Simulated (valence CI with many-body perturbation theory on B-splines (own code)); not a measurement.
Results of a calculation; reference values are marked as such.
A CI+MBPT run for Rf33+

Method: relativistic CI+MBPT: three valence electrons over a frozen Dirac-Fock core [Xe] 4f14, a basis of 7 s, 7 p, 8 d, 6 f, 4 g, 1 h functions for each j, with the one-electron correlation potential Σ1 (screened to all orders), the two-electron term Σ2, the three-electron term Σ3, Breit, model QED; selected single and double excitations, second order for the rest, scaled by the run's own slope (own B-spline code, finite nucleus).

Command, and the settings that its task file holds:

```sh
python run_cv.py task.json out
```

```
atom Rf  Z=104  mass_number=267  rms_radius_fm=5.9532
core [Xe] 4f14
valence 5d3
avg = 1
basis = M
beyond = 1
breit = 1
cap = 32000
capref = 2200
cscale = 1
de = 0.0
dress = 0
eps = 2e-08
extrap = 1
h = 0.27
hh = 1
l2 = 3
lcore = 6
maxit = 60
n2 = 5
natural = 1
nlev = 190
nno = [4, 4, 5, 4, 3, 1]
nroot = 40
nsp = [3, 3, 3, 2, 1, 0]
pt2 = 1
qed = 1
rpa = 1
s1 = 1
s2 = 1
s3 = 1
screen = 1
tol = 2e-05
whole = 1
```

(1) Roughly how long does this run take on one core of Intel(R) Xeon(R) Processor @ 2.30GHz, and how much memory?

Log. The first blocks belong to the next ion, which gives the ionisation energy. Fields: 2J, parity (1 odd), roots, reference size, generating configurations, candidates as configurations/state functions, variational space P, stored matrix elements, Davidson steps; e2 is the range of second-order energies in hartree. The first line gives the box (bohr), its intervals, the orbitals and the steps of their self-consistent field. Window is the range of levels sought, series limit the energy at which the first omitted orbital would enter, core excitation an estimate of the first excitation out of the core, left out the lowest levels not solved, and shifts from estimates the range by which levels moved from their first estimate, all in cm⁻¹.

```
rmax 5.5 intervals 59 orbitals 59 references ['5d3', '5d2 5f', '5d2 6s', '5d2 6p', '5d 5f2'] scf 3 t 1.3
2J=4 par=0 roots 2 ref 43 generators 2 cand 639/639 P 502/502 nnz 0 it 0
2J=4 par=0 roots 2 ref 43 generators 6 cand 180/180 P 598/598 nnz 0 it 0
   second order: generators 9 cand 84/84 e2 -0.00000 -0.00000
2J=0 par=0 roots 2 ref 16 generators 3 cand 204/204 P 213/213 nnz 0 it 0
2J=0 par=0 roots 2 ref 16 generators 4 cand 7/7 P 219/219 nnz 0 it 0
   second order: generators 8 cand 1/1 e2 -0.00000 -0.00000
reference levels 1527, estimated 127, window 1778050 1/cm; series limit 4827172, core excitation 1111281
2J=3 par=0 roots 6 ref 109 generators 8 cand 1977/4625 P 1652/3946 nnz 3.5e+06 it 4
2J=3 par=0 roots 6 ref 109 generators 15 cand 3455/8332 P 1984/4687 nnz 4.4e+06 it 4
   second order: generators 26 cand 4903/11519 e2 -0.00001 -0.00000
2J=5 par=0 roots 6 ref 128 generators 6 cand 2298/6338 P 1673/4692 nnz 5e+06 it 4
2J=5 par=0 roots 6 ref 128 generators 14 cand 3665/9692 P 2043/5656 nnz 6.5e+06 it 4
   second order: generators 25 cand 5276/14974 e2 -0.00001 -0.00000
2J=7 par=0 roots 4 ref 117 generators 4 cand 1394/3534 P 1560/4448 nnz 4.7e+06 it 4
2J=7 par=0 roots 4 ref 117 generators 11 cand 3626/10633 P 1885/5385 nnz 6.3e+06 it 5
   second order: generators 18 cand 4612/13817 e2 -0.00001 -0.00000
2J=9 par=0 roots 4 ref 95 generators 5 cand 1004/2559 P 1639/4163 nnz 3.9e+06 it 4
2J=9 par=0 roots 4 ref 95 generators 11 cand 2392/6784 P 1929/4919 nnz 5.1e+06 it 4
   second order: generators 25 cand 5142/15369 e2 -0.00002 -0.00000
2J=1 par=0 roots 3 ref 63 generators 5 cand 596/855 P 1500/2365 nnz 0 it 3
2J=1 par=0 roots 3 ref 63 generators 12 cand 2726/4258 P 1740/2757 nnz 1.5e+06 it 5
   second order: generators 20 cand 4553/7173 e2 -0.00001 -0.00001
2J=11 par=0 roots 1 ref 60 generators 1 cand 750/1825 P 745/1949 nnz 0 it 4
2J=11 par=0 roots 1 ref 60 generators 4 cand 2685/7931 P 933/2481 nnz 0 it 4
   second order: generators 6 cand 3198/9471 e2 -0.00001 -0.00001
2J=7 par=1 roots 8 ref 165 generators 6 cand 2535/8006 P 1824/6129 nnz 6.4e+06 it 5
2J=7 par=1 roots 8 ref 165 generators 11 cand 2977/9708 P 2527/8362 nnz 1.1e+07 it 5
   second order: generators 20 cand 4161/12831 e2 -0.00002 -0.00000
2J=9 par=1 roots 6 ref 141 generators 6 cand 2231/6790 P 1746/5289 nnz 4.9e+06 it 4
...
2J=11 par=1 roots 4 ref 105 generators 5 cand 1215/3128 P 1961/5638 nnz 5.7e+06 it 3
   second order: generators 16 cand 3334/9643 e2 -0.00001 -0.00000
2J=13 par=1 roots 3 ref 66 generators 4 cand 1022/2543 P 1382/3288 nnz 2e+06 it 3
2J=13 par=1 roots 3 ref 66 generators 5 cand 1418/3929 P 1677/4103 nnz 3.1e+06 it 3
   second order: generators 16 cand 3329/9086 e2 -0.00001 -0.00000
2J=15 par=1 roots 1 ref 37 generators 2 cand 499/1162 P 802/1622 nnz 0 it 3
2J=15 par=1 roots 1 ref 37 generators 2 cand 329/767 P 936/1953 nnz 0 it 4
   second order: generators 8 cand 2011/4717 e2 -0.00000 -0.00000
left out: unestimated 2722425, estimated 1874873, shifts from estimates -15 to 8
operators 5.2
```

The Davidson iterations converged.

The last digits are not significant, and no measured levels were compared; by estimate large intervals hold to a few tenths of a per cent, small ones and those within an open d or f shell to about a per cent. The list stops below the first excitations out of the core.

* Valence energy: -122.9104 hartree
* Ionisation energy: 1074.8 eV (NIST: 1073 ± 5 eV (theoretical))
* Reference configurations for the orbitals: 5d3, 5d2 5f, 5d2 6s, 5d2 6p, 5d 5f2
* Radial orbitals: 59
* Box radius: 5.543 bohr
* Largest variational space: 8362
* Lowest levels: (5d3/2^3) J=3/2 0, (5d3/2^2 5d5/2) J=5/2 [a] 183210, (5d3/2^2 5d5/2) J=3/2 195460, (5d3/2^2 5d5/2) J=7/2 207760, (5d3/2^2 5d5/2) J=9/2 207990, (5d3/2^2 5d5/2) J=1/2 208020, (5d3/2^2 5d5/2) J=5/2 [b] 260450, (5d3/2 5d5/2^2) J=7/2 [a] 387050, (5d3/2 5d5/2^2) J=9/2 399180, (5d3/2 5d5/2^2) J=3/2 [a] 407860, (5d3/2 5d5/2^2) J=1/2 414550, (5d3/2 5d5/2^2) J=5/2 [a] 416020, (5d3/2 5d5/2^2) J=11/2 420990, (5d3/2 5d5/2^2) J=5/2 [b] 438080 cm⁻¹

Levels are named by their leading jj configuration (3d3/2^4 stands for four electrons in 3d with j = 3/2), which in mixed levels can hold well under half, so a name can repeat and another be missing. Letters in brackets count levels of one name in rising energy.

Results:

(1) 47 s on 1 thread of Intel(R) Xeon(R) Processor @ 2.30GHz (shared host), peak memory 0.62 GiB.
